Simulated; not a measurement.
Valence configurations of Cf I (all share [Rn]). Method: Dirac Kohn-Sham, PBE, spin-unpolarised, spherical densities, finite nucleus; open shells fill j = l - 1/2 first; Fermi nuclear charge, rms radius 5.84 fm (estimated from 0.836 A^(1/3) + 0.57 fm); computed with a radial shooting solver on a logarithmic mesh with Libxc functionals. Energies are relative to 5f10 7s2; eigenvalues in eV.

| valence | E (eV) | e(5f5/2) | e(5f7/2) | e(6d3/2) | e(7p1/2) | e(7s1/2) |
|---|---|---|---|---|---|---|
| 5f10 7s2 | 0.000 | -4.685 | -3.082 | - | - | -3.974 |
| 5f10 6d0.5 7s1.5 | 1.476 | -4.442 | -2.840 | -0.946 | - | -3.908 |
| 5f9.5 7s2 7p0.5 | 1.495 | -7.766 | -6.109 | - | -1.859 | -4.857 |
| 5f10 6d1 7s1 | 2.960 | -4.281 | -2.681 | -0.909 | - | -3.885 |
| 5f9 6d1 7s2 | 3.456 | -8.642 | -6.940 | -2.059 | - | -4.589 |
| 5f9.5 6d1 7s1 7p0.5 | 4.163 | -6.877 | -5.225 | -1.814 | -1.712 | -4.548 |
| 5f9 6d1 7s1 7p1 | 6.518 | -9.787 | -8.082 | -2.915 | -2.135 | -5.267 |
| 5f8 6d2 7s2 | 9.801 | -12.591 | -10.793 | -2.963 | - | -4.990 |

NIST lists [Rn] 5f10 7s2 as the ground configuration; this level of theory agrees among the configurations tried. The energies are those of spherical spin-averaged densities, not of single terms. No valid solution was reached for [Rn] 5f11 7s1; [Rn] 5f12.

Time and hardware: 10 timed runs behind this (2 unconverged or failed) lasted 0.21 to 2.1 s of wall time each (median 0.23 s), on one thread (processor not recorded).
